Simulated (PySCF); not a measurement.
Cost against size for one kind of job: PySCF 2.14.0, delta-SCF UKS SCAN, pcX-2 on the ionised atom, pcseg-1 elsewhere, spin-free X2C. Hardware: an Arm Neoverse V1 with one thread, shared host. Other jobs ran on the host; a repeat could differ by tens of per cent or more.

```
  species (SMILES)  atoms  electrons  basis functions  SCF cycles  core holes  wall time
    [H][As]([H])CC     10         52              121          31           2      8.4 s
              BCOC     11         32              122          68           4          ?
       C=C([S-])Br      6         66              125          68           4       13 s
          CC(Cl)Cl      8         50              126          58           4       17 s
CC(C)O[SiH2][PH3+]     18         66              194         105           7          ?
```

Task: Estimate the withheld figures.

Result: `BCOC`: 20 s; `CC(C)O[SiH2][PH3+]`: 84 s.

Task: Which species took longest, and how many times the shortest run?

Result: `CC(C)O[SiH2][PH3+]`, at 84 s: about 10 times the shortest (8.4 s).

***

Cost against size for one kind of job: TDDFT CAM-B3LYP/def2-SVPD, vertical, gas phase, core orbitals frozen in the response in PySCF 2.14.0, density-fitted response routines; work: 8 singlets by full TDDFT, 3 Tamm–Dancoff triplets, polarisability. Hardware: Arm Neoverse N1, one thread, shared host. Other jobs ran on the host; a repeat could differ by tens of per cent or more.

```tsv
species (SMILES)	atoms	electrons	basis functions	SCF cycles	wall time
CC1=CCOB1Cl	13	60	198	12	?
C=CO/C=C\BCl	13	60	198	13	62 s
F[C@]1(C#C[SiH3])C=CC1	15	66	223	14	88 s
[H]/N=C/CCC(=S)[SeH]	14	88	224	13	?
OC[C@H]1C=C[CH2][GeH2]1	17	80	241	11	1.9 min
OB(O)c1ccccc1	16	64	242	13	?
```

Estimate the withheld figures.

`CC1=CCOB1Cl`: 59 s; `[H]/N=C/CCC(=S)[SeH]`: 1.8 min; `OB(O)c1ccccc1`: 97 s.
